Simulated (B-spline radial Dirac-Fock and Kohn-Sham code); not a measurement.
**Scattering functions of Br⁵⁺**

System: the Br⁵⁺ ion in the configuration 1s2 2s2 2p6 3s2 3p6 3d10 4s1 4p1 (not the ground configuration).

Input of the calculation (task.json; shells as n, l, electrons):

```json
{"items": [{
  "Z": 35,
  "q": 5,
  "cfg": [[1, 0, 2], [2, 0, 2], [2, 1, 6], [3, 0, 2], [3, 1, 6], [3, 2, 10], [4, 0, 1], [4, 1, 1]],
  "A": 79,
  "rrms": 4.1629,
  "do": ["scatter"],
  "s": [0.0, 0.05, 0.1, 0.15, 0.2, 0.25, 0.3, 0.35, 0.4, 0.45, 0.5, 0.6, 0.7, 0.8, 0.9, 1.0, 1.1, 1.2, 1.4, 1.6, 1.8, 2.0, 2.5, 3.0, 3.5, 4.0, 5.0, 6.0],
  "pz": [0, 0.1, 0.15, 0.22, 0.32, 0.46, 0.68, 1.0, 1.5, 2.2, 3.2, 4.6, 6.8, 10.0, 15.0, 21.0, 32.0, 46.0, 68.0, 100.0, 150.0],
  "hv_scatter": [1000, 2000, 5000, 10000, 17479.3, 20000, 30000, 200000]
}]}
```

Launch: `python xray_run.py task.json out`

These are calculated numbers from a B-spline atomic structure program; the model is configuration-average Dirac-Fock orbitals. f₀ is the Fourier transform of the spherical electron density, S the Waller-Hartree incoherent function, and s = sin θ/λ.

| s (Å⁻¹) | f₀ | S |
| --- | --- | --- |
| 0 | 30.000 | 0.000 |
| 0.05 | 29.767 | 0.286 |
| 0.1 | 29.100 | 1.055 |
| 0.15 | 28.083 | 2.107 |
| 0.2 | 26.827 | 3.250 |
| 0.25 | 25.435 | 4.378 |
| 0.3 | 23.991 | 5.468 |
| 0.35 | 22.546 | 6.530 |
| 0.4 | 21.131 | 7.575 |
| 0.45 | 19.760 | 8.603 |
| 0.5 | 18.441 | 9.604 |
| 0.6 | 15.984 | 11.494 |
| 0.7 | 13.812 | 13.211 |
| 0.8 | 11.962 | 14.755 |
| 0.9 | 10.445 | 16.139 |
| 1 | 9.239 | 17.375 |
| 1.1 | 8.300 | 18.470 |
| 1.2 | 7.577 | 19.436 |
| 1.4 | 6.578 | 21.031 |
| 1.6 | 5.916 | 22.279 |
| 1.8 | 5.397 | 23.286 |
| 2 | 4.927 | 24.124 |
| 2.5 | 3.826 | 25.717 |
| 3 | 2.901 | 26.791 |
| 3.5 | 2.230 | 27.507 |
| 4 | 1.790 | 27.992 |
| 5 | 1.336 | 28.608 |
| 6 | 1.123 | 29.011 |

f₀ starts at the number of electrons, 30, and has fallen to half at s ≈ 0.65 Å⁻¹. The sum of ⟨r²⟩ over the electrons is 12.80 bohr².
